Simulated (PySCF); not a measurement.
Start geometry of `[CH3][SbH][CH2][SiH3]` from GFN2-xTB (Å):
```
atom  x, y, z in Å
C1     2.0073   -0.2142    0.5730
Sb2    0.5569    1.4154    0.8054
C3    -0.8383    0.6020   -0.6683
Si4   -1.7864   -0.8507    0.0026
H5     1.6656   -1.0522    1.1414
H6     2.9582    0.1349    0.9167
H7     2.0655   -0.4735   -0.4755
H8     1.3775    2.3739   -0.3952
H9    -1.4851    1.4171   -0.9388
H10   -0.2413    0.3127   -1.5236
H11   -0.9333   -1.9478    0.4069
H12   -2.5753   -0.4111    1.1855
H13   -2.7654   -1.3235   -1.0404
```

Problem. What comes out of this run: PBE0-D3(BJ)/def2-SVP geometry optimisation, gas phase, def2 core potentials past Kr in PySCF 2.14.0?

Solution. 
```
atom  x, y, z in Å
C1     2.128   -0.221    0.568
Sb2    0.709    1.410    0.785
C3    -0.699    0.620   -0.694
Si4   -1.717   -0.824   -0.065
H5     1.776   -1.085    1.147
H6     3.106    0.093    0.960
H7     2.232   -0.505   -0.488
H8     1.514    2.394   -0.376
H9    -1.370    1.448   -0.975
H10   -0.128    0.331   -1.590
H11   -0.826   -1.949    0.362
H12   -2.531   -0.407    1.120
H13   -2.646   -1.344   -1.116
```

The energy falls by 0.111 eV over 5 energy and gradient evaluations, the largest force component goes from 0.0204 to 3.3e-04 Eh/bohr, and the atoms move by 0.039 Å rms after alignment. The bond that changes most is Si4–H11 (SiH3 silicon to Si–H hydrogen), which lengthens by 0.049 Å. Bonds longer at the end by more than 0.005 Å: 8 of 12; shorter: 3. Among the angles that change most is H5–C1–H6, from 111.7° to 108.8°. Rotational constants go from 5125, 1483, 1284 to 5180, 1445, 1257 MHz. The orientation of the end geometry is arbitrary; only internal coordinates are fixed.

The run used 117 basis functions and 36 SCF cycles in all. Time: 22 s of wall time; peak memory 0.51 GiB. Hardware: one thread, Intel Xeon 6975P-C (x86_64), no GPU, on a shared host.

No PBE0-D3(BJ)/def2-SVP frequencies stand behind this structure, so it isn't proved a minimum. The numbers are those of one conformer.
